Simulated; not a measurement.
Gas-phase electronic energies from the program, PBE0-D4/def2-TZVP geometries. CCSD(T)/CBS is the MP2 limit (def2-TZVPP, def2-QZVPP) plus CCSD(T) − MP2 in def2-TZVPP, frozen cores. This one scheme is used for every species. Functionals use def2-TZVPP. B3LYP here is the variant with VWN-RPA as its local correlation; programs differ in this. One conformer a species, not always the lowest. Close contacts that the SMILES don't draw, and that count in the energies: S···B 2.17 Å in `BC=S`.

`BC=S` + `OB(S)Cl` → `BSB(O)Cl` + `C=S`  (ligand exchange at a B–C bond)

`BC=S`:

```xyz
6

B    -0.358   -0.030   -0.624
C     0.132    0.103    0.815
S     1.610   -0.264    0.263
H    -0.427    0.950   -1.307
H    -0.810   -1.075   -0.990
H    -0.147    0.316    1.842
```

`OB(S)Cl`:

```xyz
6

O    -0.516    0.981   -0.292
B     0.166   -0.027    0.289
S     0.323   -1.635   -0.504
Cl    0.941    0.190    1.866
H    -0.524    1.786    0.234
H    -0.389   -1.296   -1.592
```

`BSB(O)Cl`:

```xyz
8

B    -0.517   -0.841   -1.526
S    -0.762    0.551   -0.445
B     0.428    0.388    0.952
O     0.426    1.337    1.906
Cl    1.567   -0.926    1.126
H     0.299   -1.672   -1.293
H    -1.223   -0.872   -2.484
H    -0.218    2.036    1.764
```

`C=S`:

Z-matrix (Å, degrees):
```
C
S 1 1.599
H 1 1.090 2 122.2
H 1 1.090 2 122.2 3 -180.0
```

```csv
level,ΔE (kJ/mol),difference from CCSD(T)/CBS
r2SCAN-D4,-31.5,15.6
B3LYP-D4,-44.1,3.0
BHLYP-D4,-52.6,-5.5
CAM-B3LYP-D4,-46.2,0.9
ωB97M-V,-41.4,5.7
B3LYP,-42.5,4.6
CCSD(T)/def2-SVP,-49.0,-1.9
SCS-MP2/def2-QZVPP,-50.6,-3.5
HF/CBS(def2),-67.7,-20.6
MP2/CBS(def2),-44.4,2.7
CCSD(T)/CBS,-47.1,0
```

Largest T1 diagnostic among the species: 0.021, so the coupled-cluster value is less sure than usual.

In def2-TZVPP, CCSD(T) changes the Hartree–Fock value by +19.9 kJ/mol (the triples alone add +4.0 kJ/mol) and MP2 changes it by +22.6 kJ/mol. From r2SCAN to r2SCAN0 (25 % exact exchange), in def2-TZVPP and without D4, ΔE moves by −5.5 kJ/mol.

CCSD(T)/CBS has its own doubt, a few kJ/mol and more with outer-core shells, so smaller differences from it don't rank the levels.

Wall times of runs on species here (4 to 8 atoms): CCSD(T)/def2-SVP single point (4 runs), 0.3 to 3.7 s each; BHLYP-D4/def2-TZVPP single point (4 runs), 0.6 to 4.1 s each; r2SCAN-D4/def2-TZVPP single point (4 runs), 1.4 to 5 s each; wB97M-V/def2-TZVPP single point (4 runs), 2.5 to 9.5 s each; CCSD(T)/def2-TZVPP single point (4 runs), 1.8 to 76 s each; CCSD(T)/def2-QZVPP single point (2 runs), 19 s to 3.9 min each. They ran on 2 threads of various Arm Neoverse and Intel Xeon processors (where recorded). Some hosts were shared, and the program was a development build.
